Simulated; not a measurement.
All-electron atom: Ga4+ in [Ne] 3s1 3p6 3d9 4f1 (not the ground configuration).

All-electron calculation, Dirac Kohn-Sham, LDA (Slater exchange, Perdew-Zunger correlation), spin-unpolarised, spherical densities, finite nucleus; open shells fill j = l - 1/2 first; Fermi nuclear charge, rms radius 3.9973 fm. Program: a radial shooting solver on a logarithmic mesh with Libxc functionals.

Energy parts (hartree):
part                       energy
total                 -1929.41655
kinetic                1966.93227
electron-nucleus      -4584.87870
Hartree                 758.49870
exchange-correlation    -69.96883

Orbitals (lengths in bohr, moments of r in powers of bohr; <r^-3> diverges for s and p1/2):
\begin{tabular}{lrrr}
orbital & occ. & eigenvalue (hartree) & <r^-3> \\ \hline
1s1/2 & 2 & -378.2473 & - \\
2s1/2 & 2 & -49.28424 & - \\
2p1/2 & 2 & -44.03260 & - \\
2p3/2 & 4 & -43.01679 & 860.6 \\
3s1/2 & 1 & -8.23494 & - \\
3p1/2 & 2 & -6.51847 & - \\
3p3/2 & 4 & -6.37768 & 120.2 \\
3d3/2 & 4 & -3.45256 & 14.05 \\
3d5/2 & 5 & -3.43229 & 13.70 \\
4f5/2 & 1 & -0.69702 & 0.06419 \\
4f7/2 & 0 & -0.69698 & 0.06414 \\
\end{tabular}

The highest occupied level is 4f5/2 at -18.967 eV. The electron density at the nucleus is 2.79e+04 e/bohr^3.

Run time: the calculation behind this took 0.1 s of wall time on one thread (processor not recorded).
